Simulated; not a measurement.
Harmonic frequencies (cm⁻¹) at PBE0-D4/def2-TZVP from the program: 14, 107, 115, 159, 243, 489, 508, 612, 681, 685, 934, 942, 949, 973, 1169, 1193, 1293, 1468, 1482, 1492, 2228, 2228, 2229, 2321, 3060, 3144, 3185.

Problem. Which molecule is it?
A. `COC#C[SiH3]`
B. `O=C1CC[SiH2]1`
C. `OC#CC[SiH3]`
D. `C#C[SiH2]CO`

Solution. A.

Wall times of runs on species here: PBE0-D4/def2-TZVP vibrational analysis (4 runs), 1.9 to 2.9 min each. They ran on 4 threads of virtual AMD Turin (where recorded). Some shared hosts; development build.
